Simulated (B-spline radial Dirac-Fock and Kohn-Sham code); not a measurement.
## Magnetic form factor of the 5d shell of Es²⁹⁺

System: the Es²⁹⁺ ion, [Xe] 4f14 5d2.

Input file task.json (cfg lists n, l and occupation; rrms is the nuclear radius in fm):

```json
{"items": [{
  "Z": 99,
  "q": 29,
  "cfg": [[1, 0, 2], [2, 0, 2], [2, 1, 6], [3, 0, 2], [3, 1, 6], [3, 2, 10], [4, 0, 2], [4, 1, 6], [4, 2, 10], [4, 3, 14], [5, 0, 2], [5, 1, 6], [5, 2, 2]],
  "A": 252,
  "rrms": 5.8505,
  "do": ["scatter"],
  "s": [0.0, 0.05, 0.07, 0.08, 0.11, 0.13, 0.17, 0.22, 0.28, 0.35, 0.44, 0.57, 0.72, 0.91, 1.16, 1.48, 1.88, 2.39, 3.04, 3.86, 4.91, 6.24, 7.94],
  "pz": [0, 0.1, 0.14, 0.19, 0.26, 0.36, 0.5, 0.69, 0.95, 1.3, 1.8, 2.5, 3.4, 4.7, 6.5, 9.0, 12.0, 17.0, 24.0, 33.0, 45.0],
  "hv_scatter": [1000, 5000, 10000, 17479.3, 20000, 30000, 500000, 1000000]
}]}
```

Command: `python xray_run.py task.json out`

Model: Dirac-Fock densities. Program: a radial atomic solver. ⟨j_K⟩ is the integral of the 5d radial density with the spherical Bessel function j_K(4πsr), s = sin θ/λ.

| s (Å⁻¹) | ⟨j0⟩ | ⟨j2⟩ | ⟨j4⟩ |
| --- | --- | --- | --- |
| 0 | 1.0000 | 0.0000 | 0.0000 |
| 0.05 | 0.9911 | 0.0035 | 0.0000 |
| 0.07 | 0.9827 | 0.0069 | 0.0000 |
| 0.08 | 0.9774 | 0.0090 | 0.0000 |
| 0.11 | 0.9576 | 0.0168 | 0.0001 |
| 0.13 | 0.9412 | 0.0233 | 0.0002 |
| 0.17 | 0.9013 | 0.0388 | 0.0005 |
| 0.22 | 0.8393 | 0.0623 | 0.0014 |
| 0.28 | 0.7508 | 0.0947 | 0.0036 |
| 0.35 | 0.6345 | 0.1347 | 0.0082 |
| 0.44 | 0.4774 | 0.1830 | 0.0181 |
| 0.57 | 0.2664 | 0.2317 | 0.0410 |
| 0.72 | 0.0866 | 0.2425 | 0.0759 |
| 0.91 | -0.0199 | 0.1923 | 0.1172 |
| 1.16 | -0.0142 | 0.0841 | 0.1355 |
| 1.48 | 0.0464 | -0.0020 | 0.0930 |

Radial moments of the shell: ⟨r²⟩ = 0.4837, ⟨r⁴⟩ = 0.3239, ⟨r⁶⟩ = 0.2747 in powers of bohr.

Values without a named source are computed, but for edge energies of neutral atoms, which are taken from tables.
